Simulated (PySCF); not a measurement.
Two-dimensional NMR puzzle

Compound of formula C₁₀H₉Cl. Correlations simulated from computed shifts and the bond graph:

HSQC (one-bond C–H):
```csv
δH,δC
7.78,139.0
7.62,136.3
7.40,131.8
3.22,30.4
3.04,91.9
1.22,15.8
```

COSY cross peaks (H two or three bonds apart, from the bond graph; peaks can be absent where the dihedral angle is near 90°):
```csv
δH,δH
7.78,7.40
7.62,7.40
3.22,1.22
```

HMBC (two and three bonds, from the bond graph):
```csv
δH,δC
7.78,"152.6, 136.3, 131.8, 126.9, 87.2"
7.62,"152.6, 144.8, 139.0, 131.8"
7.40,"144.8, 139.0, 136.3, 126.9"
3.22,"152.6, 144.8, 126.9, 15.8"
3.04,"126.9, 87.2"
1.22,"152.6, 30.4"
```

Carbons without hydrogens: δ 152.6, 144.8, 126.9, 87.2.

Computational details: GFN2-xTB geometry, GIAO PBE0/pcSseg-1 shieldings, in PySCF (no relativistic terms, one averaged value for each set of equivalent atoms, single conformer, isolated molecule).

Shifts are taken against calculated references (same method and geometry level): $^{1}$H (σ = 31.72 ppm), $^{13}$C (σ = 186.93 ppm) vs TMS.

Exchangeable hydrogens are left out of these lists.

Task: Which molecule is this?

Result: SMILES C#Cc1cccc(Cl)c1CC.

Atoms are numbered as in `[CH:1]#[C:2][c:3]1[cH:4][cH:5][cH:6][c:7]([Cl:8])[c:9]1[CH2:10][CH3:11]`; H(Xn) means a hydrogen on atom n.

- δC 152.6 is C9, a substituted aromatic carbon.
- δC 144.8 is C7, an aromatic carbon bearing chlorine.
- δC 139.0 is C4, an aromatic CH (δH 7.78).
- δC 136.3 is C6, an aromatic CH (δH 7.62).
- δC 131.8 is C5, an aromatic CH (δH 7.40).
- δC 126.9 is C3, a substituted aromatic carbon.
- δC 91.9 is C1, a terminal alkyne carbon (δH 3.04).
- δC 87.2 is C2, an alkyne carbon.
- δC 30.4 is C10, an sp3 CH2 on an aromatic ring (δH 3.22).
- δC 15.8 is C11, a methyl carbon (δH 1.22).
- HMBC from δH 7.78 reaches the proton-free carbons C9, C3, C2.
- HMBC from δH 7.62 reaches the proton-free carbons C9, C7.
- HMBC from δH 7.40 reaches the proton-free carbons C7, C3.
- HMBC from δH 3.22 reaches the proton-free carbons C9, C7, C3.
- COSY links 7.78–7.40, 7.62–7.40, 3.22–1.22.

The data come from this structure; uniqueness wasn't tested.

Carbons that carry Cl, above all several Cl atoms, come out too deshielded, partly because spin–orbit coupling is missing. Shifts are as computed. Against solution values, carbons near 30 ppm lie about +3 ppm off and those near 130 ppm about +5 ppm; carbons on Cl a further +6 ppm. Of 1211 compounds with measured shifts, 218 miss one by over three times the rms of a fit or turn the order of signals round; such compounds aren't used in these exercises.

The PBE0/pcSseg-1 NMR shielding run behind this (20 atoms in its input) took 1.7 min on one thread of Arm Neoverse N1, with a peak memory of 1 GiB. The host was shared with other jobs, which can slow a run.
